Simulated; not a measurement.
All-electron atom: P V in [He] 2s2 2p5 3s1 3p1 (not the ground configuration).

Calculated with a radial shooting solver on a logarithmic mesh with Libxc functionals: non-relativistic Kohn-Sham, LDA (Slater exchange, Perdew-Wang correlation), spin-polarised, spherical densities, point nucleus; open shells are filled with parallel spins first.

Energy parts (hartree):
total: -330.76003
kinetic: 330.14537
electron-nucleus: -759.17022
Hartree: 117.77017
exchange-correlation: -19.50535

Orbitals (lengths in bohr, moments of r in powers of bohr; <r^-3> diverges for s and p1/2; r(max) is where P^2 peaks):
| orbital | occ. | eigenvalue (hartree) | r(max) | <r^-3> | <r^4> |
|---|---|---|---|---|---|
| 1s up | 1 | -79.52227 | 0.06824 | - | 0.0005503 |
| 1s down | 1 | -79.42248 | 0.06821 | - | 0.0005484 |
| 2s up | 1 | -9.25815 | 0.4146 | - | 0.1685 |
| 2s down | 1 | -9.10817 | 0.4158 | - | 0.1692 |
| 2p up | 3 | -7.58017 | 0.3446 | 68.11 | 0.1512 |
| 2p down | 2 | -7.41139 | 0.3462 | 67.53 | 0.1528 |
| 3s up | 1 | -2.40973 | 1.357 | - | 10.13 |
| 3s down | 0 | -2.22620 | 1.359 | - | 11.02 |
| 3p up | 1 | -2.00268 | 1.418 | 9.148 | 13.24 |
| 3p down | 0 | -1.82566 | 1.428 | 8.875 | 15.10 |
| 3d up | 0 | -1.42793 | 1.434 | 0.7387 | 19.72 |
| 3d down | 0 | -1.27213 | 1.457 | 0.6966 | 25.10 |
| 4s up | 0 | -0.99785 | 3.072 | - | 180.3 |
| 4s down | 0 | -0.94829 | 3.194 | - | 211.4 |

The highest occupied level is 3p up at -54.496 eV. The configuration is held as typed, so some empty levels lie below it. The density falls to 0.001 e/bohr^3 at r = 2.92 bohr. Virial ratio -V/T = 2.00186. Spin moment in Bohr magnetons: 3. Summed over all electrons, <r^2> = 7.483 bohr^2, which gives a Langevin (diamagnetic) susceptibility term of -5.93 x 10^-6 cm^3/mol. The spin density at the nucleus is 11.28 e/bohr^3 (1s -1.15, 2s 0.76, 3s 11.67), a Fermi contact field of 591 T.

Timing: the calculation behind this needed 0.13 s of wall time on one thread (processor not recorded).
